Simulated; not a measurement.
# Molecular dynamics of CH7BClNO

input.yaml

```yaml
crystal:
  periodic: [false, false, false]
  atoms:
    - { symbol: B, position_ang: [-0.042764, -0.448569, 0.027656] }
    - { symbol: C, position_ang: [-0.131549, -0.047815, 1.846699] }
    - { symbol: H, position_ang: [-1.087405, -0.192751, 2.346202] }
    - { symbol: H, position_ang: [0.674596, -0.280147, 2.538957] }
    - { symbol: H, position_ang: [-0.042631, 1.007821, 1.628839] }
    - { symbol: Cl, position_ang: [1.484897, 0.275372, -0.657828] }
    - { symbol: "N", position_ang: [-1.28209, -0.100675, -0.643811] }
    - { symbol: H, position_ang: [-2.11932, -0.034765, -0.104127] }
    - { symbol: H, position_ang: [-1.23682, 0.640193, -1.309692] }
    - { symbol: O, position_ang: [0.129032, -1.966589, 0.242479] }
    - { symbol: H, position_ang: [-0.635486, -2.41423, -0.107587] }
    - { symbol: H, position_ang: [-0.035462, -1.304246, 1.233913] }
basis:
  gaussian: { orbitals: "6-31G*" }
hamiltonian:
  xc: hf
md:
  timestep: 0.5
  n_steps: 200
  ensemble: nve
  temperature: 300.0
  initial_velocities: maxwell_boltzmann
  seed: 7021
```

Command:

```bash
$ dft run input.yaml --threads 1 --pin off --max-ram 2048MiB --backend cpu --events-out ev --progress --plain --runs-dir out
```

It starts at the highest image of a converged band. Of that band: Neighbouring images differ by up to 2.7 eV, so the band resolves the path poorly. A vibrational analysis at the climbing image gives one clearly imaginary mode, 2006i cm⁻¹: a first-order saddle point.

Output, in part (one step line in 4, the closing report, with atoms numbered from 0):

```
md step     0: t =     0.00 fs  T =   300.0 K  F+E_penalty+E_count = -17834.69151302 eV  E_kin = 0.387780 eV  conserved = -17834.30373302 eV  (33 SCF iters)
md step     4: t =     2.00 fs  T =   227.3 K  F+E_penalty+E_count = -17834.59511258 eV  E_kin = 0.293826 eV  conserved = -17834.30128700 eV  (34 SCF iters)
md step     8: t =     4.00 fs  T =   294.1 K  F+E_penalty+E_count = -17834.68213243 eV  E_kin = 0.380214 eV  conserved = -17834.30191891 eV  (34 SCF iters)
md step    12: t =     6.00 fs  T =   503.5 K  F+E_penalty+E_count = -17834.95314890 eV  E_kin = 0.650881 eV  conserved = -17834.30226829 eV  (33 SCF iters)
md step    16: t =     8.00 fs  T =   844.6 K  F+E_penalty+E_count = -17835.39402512 eV  E_kin = 1.091697 eV  conserved = -17834.30232785 eV  (33 SCF iters)
md step    20: t =    10.00 fs  T =  1224.0 K  F+E_penalty+E_count = -17835.88700619 eV  E_kin = 1.582155 eV  conserved = -17834.30485123 eV  (33 SCF iters)
md step    24: t =    12.00 fs  T =  1401.2 K  F+E_penalty+E_count = -17836.11455909 eV  E_kin = 1.811138 eV  conserved = -17834.30342142 eV  (33 SCF iters)
md step    28: t =    14.00 fs  T =  1610.3 K  F+E_penalty+E_count = -17836.38491973 eV  E_kin = 2.081438 eV  conserved = -17834.30348161 eV  (33 SCF iters)
md step    32: t =    16.00 fs  T =  1779.8 K  F+E_penalty+E_count = -17836.60492437 eV  E_kin = 2.300573 eV  conserved = -17834.30435174 eV  (32 SCF iters)
md step    36: t =    18.00 fs  T =  1690.2 K  F+E_penalty+E_count = -17836.48797322 eV  E_kin = 2.184768 eV  conserved = -17834.30320499 eV  (32 SCF iters)
md step    40: t =    20.00 fs  T =  1536.1 K  F+E_penalty+E_count = -17836.28862169 eV  E_kin = 1.985606 eV  conserved = -17834.30301610 eV  (34 SCF iters)
md step    44: t =    22.00 fs  T =  1476.8 K  F+E_penalty+E_count = -17836.21174154 eV  E_kin = 1.908911 eV  conserved = -17834.30283039 eV  (33 SCF iters)
md step    48: t =    24.00 fs  T =  1562.3 K  F+E_penalty+E_count = -17836.32247740 eV  E_kin = 2.019460 eV  conserved = -17834.30301740 eV  (33 SCF iters)
md step    52: t =    26.00 fs  T =  1737.1 K  F+E_penalty+E_count = -17836.54929849 eV  E_kin = 2.245399 eV  conserved = -17834.30389934 eV  (32 SCF iters)
md step    56: t =    28.00 fs  T =  1806.6 K  F+E_penalty+E_count = -17836.63850111 eV  E_kin = 2.335217 eV  conserved = -17834.30328410 eV  (33 SCF iters)
md step    60: t =    30.00 fs  T =  1869.2 K  F+E_penalty+E_count = -17836.72002495 eV  E_kin = 2.416184 eV  conserved = -17834.30384095 eV  (33 SCF iters)
md step    64: t =    32.00 fs  T =  1904.9 K  F+E_penalty+E_count = -17836.76646372 eV  E_kin = 2.462246 eV  conserved = -17834.30421774 eV  (34 SCF iters)
md step    68: t =    34.00 fs  T =  1855.6 K  F+E_penalty+E_count = -17836.70075286 eV  E_kin = 2.398596 eV  conserved = -17834.30215698 eV  (32 SCF iters)
md step    72: t =    36.00 fs  T =  1855.7 K  F+E_penalty+E_count = -17836.70256683 eV  E_kin = 2.398617 eV  conserved = -17834.30394935 eV  (32 SCF iters)
md step    76: t =    38.00 fs  T =  1715.8 K  F+E_penalty+E_count = -17836.52061484 eV  E_kin = 2.217897 eV  conserved = -17834.30271781 eV  (33 SCF iters)
md step    80: t =    40.00 fs  T =  1640.4 K  F+E_penalty+E_count = -17836.42357153 eV  E_kin = 2.120444 eV  conserved = -17834.30312791 eV  (31 SCF iters)
md step    84: t =    42.00 fs  T =  1636.6 K  F+E_penalty+E_count = -17836.41811329 eV  E_kin = 2.115508 eV  conserved = -17834.30260569 eV  (32 SCF iters)
md step    88: t =    44.00 fs  T =  1687.9 K  F+E_penalty+E_count = -17836.48504123 eV  E_kin = 2.181841 eV  conserved = -17834.30320071 eV  (33 SCF iters)
md step    92: t =    46.00 fs  T =  1750.0 K  F+E_penalty+E_count = -17836.56496301 eV  E_kin = 2.262046 eV  conserved = -17834.30291675 eV  (33 SCF iters)
md step    96: t =    48.00 fs  T =  1784.8 K  F+E_penalty+E_count = -17836.61181245 eV  E_kin = 2.307033 eV  conserved = -17834.30477967 eV  (33 SCF iters)
md step   100: t =    50.00 fs  T =  1663.4 K  F+E_penalty+E_count = -17836.45192452 eV  E_kin = 2.150142 eV  conserved = -17834.30178274 eV  (33 SCF iters)
md step   104: t =    52.00 fs  T =  1680.6 K  F+E_penalty+E_count = -17836.47664911 eV  E_kin = 2.172346 eV  conserved = -17834.30430349 eV  (33 SCF iters)
md step   108: t =    54.00 fs  T =  1578.1 K  F+E_penalty+E_count = -17836.34181741 eV  E_kin = 2.039895 eV  conserved = -17834.30192232 eV  (33 SCF iters)
md step   112: t =    56.00 fs  T =  1613.8 K  F+E_penalty+E_count = -17836.38942071 eV  E_kin = 2.085995 eV  conserved = -17834.30342558 eV  (33 SCF iters)
md step   116: t =    58.00 fs  T =  1703.6 K  F+E_penalty+E_count = -17836.50499194 eV  E_kin = 2.202127 eV  conserved = -17834.30286521 eV  (33 SCF iters)
md step   120: t =    60.00 fs  T =  1847.2 K  F+E_penalty+E_count = -17836.69064515 eV  E_kin = 2.387682 eV  conserved = -17834.30296298 eV  (32 SCF iters)
md step   124: t =    62.00 fs  T =  2013.0 K  F+E_penalty+E_count = -17836.90514366 eV  E_kin = 2.602035 eV  conserved = -17834.30310894 eV  (34 SCF iters)
md step   128: t =    64.00 fs  T =  2125.6 K  F+E_penalty+E_count = -17837.05169337 eV  E_kin = 2.747614 eV  conserved = -17834.30407955 eV  (33 SCF iters)
md step   132: t =    66.00 fs  T =  2114.1 K  F+E_penalty+E_count = -17837.03564253 eV  E_kin = 2.732724 eV  conserved = -17834.30291854 eV  (32 SCF iters)
md step   136: t =    68.00 fs  T =  2134.5 K  F+E_penalty+E_count = -17837.06301341 eV  E_kin = 2.759020 eV  conserved = -17834.30399352 eV  (33 SCF iters)
md step   140: t =    70.00 fs  T =  2079.6 K  F+E_penalty+E_count = -17836.99108803 eV  E_kin = 2.688141 eV  conserved = -17834.30294707 eV  (34 SCF iters)
md step   144: t =    72.00 fs  T =  1975.0 K  F+E_penalty+E_count = -17836.85656882 eV  E_kin = 2.552850 eV  conserved = -17834.30371885 eV  (34 SCF iters)
md step   148: t =    74.00 fs  T =  1799.0 K  F+E_penalty+E_count = -17836.62791910 eV  E_kin = 2.325330 eV  conserved = -17834.30258925 eV  (34 SCF iters)
md step   152: t =    76.00 fs  T =  1728.3 K  F+E_penalty+E_count = -17836.53707377 eV  E_kin = 2.233953 eV  conserved = -17834.30312047 eV  (33 SCF iters)
md step   156: t =    78.00 fs  T =  1724.3 K  F+E_penalty+E_count = -17836.53150448 eV  E_kin = 2.228820 eV  conserved = -17834.30268412 eV  (33 SCF iters)
md step   160: t =    80.00 fs  T =  1741.0 K  F+E_penalty+E_count = -17836.55378479 eV  E_kin = 2.250357 eV  conserved = -17834.30342752 eV  (33 SCF iters)
md step   164: t =    82.00 fs  T =  1717.9 K  F+E_penalty+E_count = -17836.52347498 eV  E_kin = 2.220497 eV  conserved = -17834.30297781 eV  (33 SCF iters)
md step   168: t =    84.00 fs  T =  1696.0 K  F+E_penalty+E_count = -17836.49567095 eV  E_kin = 2.192277 eV  conserved = -17834.30339396 eV  (33 SCF iters)
md step   172: t =    86.00 fs  T =  1627.8 K  F+E_penalty+E_count = -17836.40635952 eV  E_kin = 2.104142 eV  conserved = -17834.30221728 eV  (33 SCF iters)
md step   176: t =    88.00 fs  T =  1617.2 K  F+E_penalty+E_count = -17836.39397867 eV  E_kin = 2.090412 eV  conserved = -17834.30356650 eV  (33 SCF iters)
md step   180: t =    90.00 fs  T =  1574.6 K  F+E_penalty+E_count = -17836.33752745 eV  E_kin = 2.035270 eV  conserved = -17834.30225756 eV  (34 SCF iters)
md step   184: t =    92.00 fs  T =  1623.8 K  F+E_penalty+E_count = -17836.40243582 eV  E_kin = 2.098973 eV  conserved = -17834.30346330 eV  (34 SCF iters)
md step   188: t =    94.00 fs  T =  1659.8 K  F+E_penalty+E_count = -17836.44816901 eV  E_kin = 2.145407 eV  conserved = -17834.30276229 eV  (32 SCF iters)
md step   192: t =    96.00 fs  T =  1800.6 K  F+E_penalty+E_count = -17836.63042235 eV  E_kin = 2.327426 eV  conserved = -17834.30299673 eV  (33 SCF iters)
md step   196: t =    98.00 fs  T =  2016.0 K  F+E_penalty+E_count = -17836.90953922 eV  E_kin = 2.605881 eV  conserved = -17834.30365872 eV  (33 SCF iters)
md step   200: t =   100.00 fs  T =  2108.2 K  F+E_penalty+E_count = -17837.02854406 eV  E_kin = 2.725006 eV  conserved = -17834.30353760 eV  (33 SCF iters)
Total energy: -17837.02854406 eV, -655.4987086220 hartree
Atom 0 at    -0.156259     0.530837     0.175689 Å, force     1.491007     0.519892     1.339361 eV/Å
Atom 1 at    -0.164995     1.072026     1.644803 Å, force     0.301088     1.209426    -0.905904 eV/Å
Atom 2 at    -1.114210     1.103177     2.152457 Å, force    -0.257227    -0.070619     0.072033 eV/Å
Atom 3 at     0.586699     0.644089     2.265573 Å, force     0.452824    -0.211187     0.500937 eV/Å
Atom 4 at     0.147433     2.116108     1.404312 Å, force    -0.231258    -0.515885     0.826690 eV/Å
Atom 5 at     1.508624     0.469828    -0.573744 Å, force    -0.661754    -0.330080    -0.188508 eV/Å
Atom 6 at    -1.302231     0.382716    -0.524429 Å, force    -0.403725    -0.748992    -2.583944 eV/Å
Atom 7 at    -2.197578     0.573760    -0.180823 Å, force    -0.755001     0.110794     0.676521 eV/Å
Atom 8 at    -1.315951     0.170666    -1.504924 Å, force     0.074052     0.038862     0.259276 eV/Å
Atom 9 at     0.183803    -4.210114     0.084556 Å, force    -0.895304     0.020166     0.018407 eV/Å
Atom 10 at    -0.779296    -4.124547     0.040715 Å, force     1.166143    -0.253098     0.211749 eV/Å
Atom 11 at     0.382167    -4.854967     0.757893 Å, force    -0.280846     0.230719    -0.226618 eV/Å
Dipole moment:    -0.960672    -0.220564     0.235104 e Å
```

All steps were run. The conserved energy stayed within 0.23 meV per atom of its start (net change 0.016 meV per atom), so the integration is sound. The kinetic energy rose, since the run started high on the potential surface and went downhill. It ends in pieces (CH5BClN + H2O), so much of that is their flight and rotation, not heat. A run of 0.1 ps of so small a system gives no equilibrium averages. The orbitals stay closed-shell, which can raise the energy where a bond breaks towards radicals; this wasn't checked here.

Between its relaxed ends the band would form B1–O10, C2–H12 and break B1–C2, O10–H12. These pairs go: B1–O10 1.54 → 4.75 Å, C2–H12 1.40 → 6.02 Å, B1–C2 1.86 → 1.57 Å, O10–H12 1.20 → 0.95 Å. In the last frame they stand as before the step (other bonds may differ from the relaxed reactants and products). It ends as CH5BClN + H2O. Pairs count as bonded within 1.25 times the sum of covalent radii (0.12 Å more for H–H).

Last frame:

```xyz
12
Properties=species:S:1:pos:R:3
B -0.156 0.531 0.176
C -0.165 1.072 1.645
H -1.114 1.103 2.152
H 0.587 0.644 2.266
H 0.147 2.116 1.404
Cl 1.509 0.470 -0.574
N -1.302 0.383 -0.524
H -2.198 0.574 -0.181
H -1.316 0.171 -1.505
O 0.184 -4.210 0.085
H -0.779 -4.125 0.041
H 0.382 -4.855 0.758
```

Run time: 7.7 min on 1 thread of Arm Neoverse V1, on a shared host, peak memory 0.18 GiB.
